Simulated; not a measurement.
Removal energies from the curium ion Cm13+, [Hg] 5f1 6p2, by Delta-SCF beside the eigenvalue of the level emptied. Calculated with a radial shooting solver on a logarithmic mesh with Libxc functionals: scalar-relativistic Kohn-Sham, LDA (Slater exchange, Perdew-Wang correlation), spin-polarised, spherical densities, finite nucleus; Fermi nuclear charge, rms radius of each element as measured or else 0.836 A^(1/3) + 0.57 fm. Open shells are filled with parallel spins first.

removed from         final configuration  Delta-SCF (eV)  -eigenvalue (eV)
6p                          [Hg] 5f1 6p1          217.51            209.42
5f                              [Hg] 6p2          225.79            214.30
6s            [Xe] 4f14 5d10 5f1 6s1 6p2          257.74            248.90
5d             [Xe] 4f14 5d9 5f1 6s2 6p2          351.75            338.72

Timing: 5 timed runs behind this took 0.41 to 0.48 s of wall time each (median 0.42 s), on one thread (processor not recorded).
